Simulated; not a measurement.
Results of a calculation; reference values are marked as such.
Ionisation ladder of chlorine, from Cl to Cl16+. Each ion is in the ground configuration listed by NIST, and IE = E(next ion) - E(this ion), with E = 0 for the bare nucleus. Code: a radial shooting solver on a logarithmic mesh with Libxc functionals. Model: scalar-relativistic Kohn-Sham, exchange-only LDA, spin-polarised, spherical densities, point nucleus; open shells are filled with parallel spins first.

Cl: configuration [Ne] 3s2 3p5; IE, Delta-SCF (eV) 11.696; -e(HOMO) (eV) 6.902; HOMO 3p down; IE, NIST (eV) 12.968; kind exp.; error (eV) -1.271
Cl+: configuration [Ne] 3s2 3p4; IE, Delta-SCF (eV) 22.021; -e(HOMO) (eV) 16.709; HOMO 3p down; IE, NIST (eV) 23.814; kind exp.; error (eV) -1.793
Cl2+: configuration [Ne] 3s2 3p3; IE, Delta-SCF (eV) 38.467; -e(HOMO) (eV) 31.965; HOMO 3p up; IE, NIST (eV) 39.8; kind semi-emp.; error (eV) -1.333
Cl3+: configuration [Ne] 3s2 3p2; IE, Delta-SCF (eV) 52.056; -e(HOMO) (eV) 45.130; HOMO 3p up; IE, NIST (eV) 53.2; kind semi-emp.; error (eV) -1.184
Cl4+: configuration [Ne] 3s2 3p1; IE, Delta-SCF (eV) 66.276; -e(HOMO) (eV) 59.099; HOMO 3p up; IE, NIST (eV) 67.7; kind semi-emp.; error (eV) -1.404
Cl5+: configuration [Ne] 3s2; IE, Delta-SCF (eV) 95.031; -e(HOMO) (eV) 87.965; HOMO 3s; IE, NIST (eV) 96.94; kind semi-emp.; error (eV) -1.909
Cl6+: configuration [Ne] 3s1; IE, Delta-SCF (eV) 113.85; -e(HOMO) (eV) 106.37; HOMO 3s up; IE, NIST (eV) 114.20; kind exp.; error (eV) -0.4
Cl7+: configuration [Ne]; IE, Delta-SCF (eV) 346.22; -e(HOMO) (eV) 320.70; HOMO 2p; IE, NIST (eV) 348.31; kind exp.; error (eV) -2.1
Cl8+: configuration [He] 2s2 2p5; IE, Delta-SCF (eV) 398.48; -e(HOMO) (eV) 372.13; HOMO 2p down; IE, NIST (eV) 400.85; kind exp.; error (eV) -2.4
Cl9+: configuration [He] 2s2 2p4; IE, Delta-SCF (eV) 451.68; -e(HOMO) (eV) 425.09; HOMO 2p down; IE, NIST (eV) 456.7; kind semi-emp.; error (eV) -5.0
Cl10+: configuration [He] 2s2 2p3; IE, Delta-SCF (eV) 529.41; -e(HOMO) (eV) 499.27; HOMO 2p up; IE, NIST (eV) 530.0; kind semi-emp.; error (eV) -0.6
Cl11+: configuration [He] 2s2 2p2; IE, Delta-SCF (eV) 590.77; -e(HOMO) (eV) 559.90; HOMO 2p up; IE, NIST (eV) 591.6; kind semi-emp.; error (eV) -0.8
Cl12+: configuration [He] 2s2 2p1; IE, Delta-SCF (eV) 652.81; -e(HOMO) (eV) 621.86; HOMO 2p up; IE, NIST (eV) 656.3; kind semi-emp.; error (eV) -3.5
Cl13+: configuration [He] 2s2; IE, Delta-SCF (eV) 742.56; -e(HOMO) (eV) 719.02; HOMO 2s; IE, NIST (eV) 750.2; kind semi-emp.; error (eV) -7.7
Cl14+: configuration [He] 2s1; IE, Delta-SCF (eV) 806.68; -e(HOMO) (eV) 782.40; HOMO 2s up; IE, NIST (eV) 809.20; kind theory; error (eV) -2.5
Cl15+: configuration [He]; IE, Delta-SCF (eV) 3639.9; -e(HOMO) (eV) 3540.2; HOMO 1s; IE, NIST (eV) 3658.3; kind theory; error (eV) -18.4
Cl16+: configuration 1s1; IE, Delta-SCF (eV) 3926.7; -e(HOMO) (eV) 3823.2; HOMO 1s up; IE, NIST (eV) 3946.3; kind theory; error (eV) -19.6

Reference values: NIST Atomic Spectra Database (exp. = measured, semi-emp. = semi-empirical, theory = theoretical value adopted there). Errors are taken from the NIST values before rounding. The ionisation energy per charge of the ion left behind rises most, in proportion, at Cl15+ ([He]), from 53.779 to 227.50 eV. Against the entries that are not theoretical the mean signed error is -2.2 % and the largest -9.8 %. Open shells are spherical and high-spin; term and fine-structure splittings are not resolved.

Time and hardware: 17 timed runs behind this needed 0.01 to 0.11 s of wall time each (median 0.06 s), on one thread (processor not recorded).
